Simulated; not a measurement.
Species: Pd2+. Configuration: [Ar] 3d10 4s1 4p6 4d8 5s1 (not the ground configuration).

All-electron calculation, scalar-relativistic Kohn-Sham, SOGGA, spin-polarised, spherical densities, finite nucleus; open shells are filled with parallel spins first (spin-orbit coupling, left out, can overturn this in heavy ions); Fermi nuclear charge, rms radius 4.5318 fm. Program: a radial shooting solver on a logarithmic mesh with Libxc functionals.

Energy parts (eV):
total: -137107.059
kinetic: 142204.054
electron-nucleus: -330006.535
Hartree: 54502.366
exchange-correlation: -3806.945

Orbitals (lengths in bohr, moments of r in powers of bohr):
orbital,occ.,eigenvalue (eV),<1/r>
1s up,1,-24186.66,48.22
1s down,1,-24186.31,48.21
2s up,1,-3561.060,10.94
2s down,1,-3560.420,10.94
2p up,3,-3196.983,10.58
2p down,3,-3196.431,10.58
3s up,1,-669.9950,3.825
3s down,1,-669.4007,3.826
3p up,3,-550.3243,3.645
3p down,3,-549.6851,3.646
3d up,5,-360.0720,3.419
3d down,5,-359.3108,3.420
4s up,1,-118.3741,1.475
4s down,0,-115.4059,1.474
4p up,3,-83.5675,1.332
4p down,3,-80.6647,1.329
4d up,5,-33.4327,1.023
4d down,3,-30.7675,1.015
5s up,1,-22.8046,0.5229
5s down,0,-20.9117,0.5135

The highest occupied level is 5s up at -22.805 eV. The configuration is held as typed, so some empty levels lie below it. The density falls to 0.001 e/bohr^3 at r = 3.69 bohr. Summed over all electrons, <r^2> = 34.13 bohr^2, which gives a Langevin (diamagnetic) susceptibility term of -27 x 10^-6 cm^3/mol. The spin density at the nucleus is 267.7 e/bohr^3 (1s 1.1, 2s -0.4, 3s 0.1, 4s 235.7, 5s 31.2).

Time and hardware: the run behind this took 5.3 s (wall time) on one thread (processor not recorded).
